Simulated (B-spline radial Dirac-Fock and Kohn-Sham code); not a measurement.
The M5-N67N67 Auger spectrum of Po⁶⁺

System: Po⁶⁺ in the configuration [Xe] 4f14 5d10.

The run's input, task.json:

```json
{"items": [{
  "Z": 84,
  "q": 6,
  "cfg": [[1, 0, 2], [2, 0, 2], [2, 1, 6], [3, 0, 2], [3, 1, 6], [3, 2, 10], [4, 0, 2], [4, 1, 6], [4, 2, 10], [4, 3, 14], [5, 0, 2], [5, 1, 6], [5, 2, 10]],
  "A": 209,
  "rrms": 5.5628,
  "do": ["binding", "quiet", "double"]
}]}
```

Launch: `python xray_run.py task.json out`

The computed values come from a radial B-spline solver: ΔSCF Dirac-Fock with Breit, self-energy and vacuum polarisation, finite nucleus, configuration average. The two-hole levels come from diagonalising the Coulomb interaction among the jj configurations; intensities are independent-particle Coulomb rates. Kinetic energies are from the vacuum level. Correlation and solid-state effects are left out.

```
kinetic energy (eV)  J  leading jj holes (weight)  leading LS term (weight)  intensity (%)
             2184.4  0                N6N6 (0.85)                ¹S0 (0.80)            0.3
             2194.6  2                N6N6 (0.82)                ¹D2 (0.49)            1.1
             2197.2  1                N6N7 (1.00)                ³P1 (1.00)            0.3
             2198.4  6                N6N7 (0.95)                ¹I6 (0.97)           44.5
             2199.2  4                N6N6 (0.97)                ³H4 (0.59)            0.6
             2199.3  0                N7N7 (0.85)                ³P0 (0.80)            0.3
             2200.0  2                N6N7 (0.70)                ³P2 (0.54)            1.1
             2204.0  3                N6N7 (1.00)                ³F3 (1.00)            2.7
             2204.4  4                N6N7 (0.97)                ³H4 (0.36)            6.6
             2205.8  5                N6N7 (1.00)                ³H5 (1.00)            9.2
             2205.8  2                N7N7 (0.86)                ¹D2 (0.47)            3.7
             2209.8  4                N7N7 (1.00)                ³F4 (0.60)            9.3
             2211.2  6                N7N7 (0.95)                ³H6 (0.97)           20.2
```

The strongest line, by its leading LS label ¹I6, lies at 2198.4 eV. The mean weight of the leading component is 0.92 in jj and 0.74 in LS coupling, so jj labels describe these levels better.
